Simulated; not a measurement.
Reactions of `C[Se]CO`.

Isolated molecules relaxed with PBE0-D4/def2-TZVP; ΔE leaves out vibrations. CCSD(T)/CBS is the MP2 limit (def2-TZVPP, def2-QZVPP) plus CCSD(T) − MP2 in def2-TZVPP, frozen cores. This one scheme is used for every species. For Se outer-core shells are correlated without core-valence functions, which leaves a few kJ/mol of doubt a bond. Scalar relativity is left out up to krypton. Each species was taken in one conformer, which may not be the lowest.

```
                                               reaction  CCSD(T)/CBS(def2) (eV)
               `C[Se]CO` + `N#CO` → `N#COCO` + `C[SeH]`                    0.21
`C[Se]CO` + `[F][AlH][F]` → `C[Se][Al]([F])[F]` + CH₃OH                       ?
        `C[Se]CO` + `OB(Cl)Cl` → `C[Se]B(Cl)Cl` + `OCO`                    0.77
                  `C[Se]CO` + `C=C` → `C=C[Se]CO` + CH₄                   -0.12
                      `C[Se]CO` + NH₃ → `C[Se]CN` + H₂O                       ?
    `C[Se]CO` + `[AlH2][SH]` → `C[S][AlH2]` + `OC[SeH]`                    0.28
                                 `C[Se]CO` → `COC[SeH]`                    0.47
                               `C[Se]CO` → `CC(O)[SeH]`                       ?
            `C[Se]CO` + `BB(N)O` → `B[Se]C` + `NB(O)CO`                   -1.57
                    `C[Se]CO` + `CF` → `OC[Se]CF` + CH₄                   -0.13
```

(1) Fill in the missing values. (An estimate is asked.)

Largest T1 diagnostic: 0.014, for `N#CO`.

## Answers

(1) Computed: `C[Se]CO` + `[F][AlH][F]` → `C[Se][Al]([F])[F]` + CH₃OH: -1.38 eV; `C[Se]CO` + NH₃ → `C[Se]CN` + H₂O: -0.15 eV; `C[Se]CO` → `CC(O)[SeH]`: +0.01 eV.

Wall-clock times of runs on species here (3 to 11 atoms): PBE0-D4/def2-TZVPP single point (26 runs), 0.2 to 9.5 s each; PBE0-D4/def2-TZVP vibrational analysis (20 runs), 0.8 s to 8.1 min each. They ran on 2 to 4 threads of various AMD EPYC, Arm Neoverse and Intel Xeon processors (where recorded). Some hosts were shared, so the times are rough. The program was a development build.
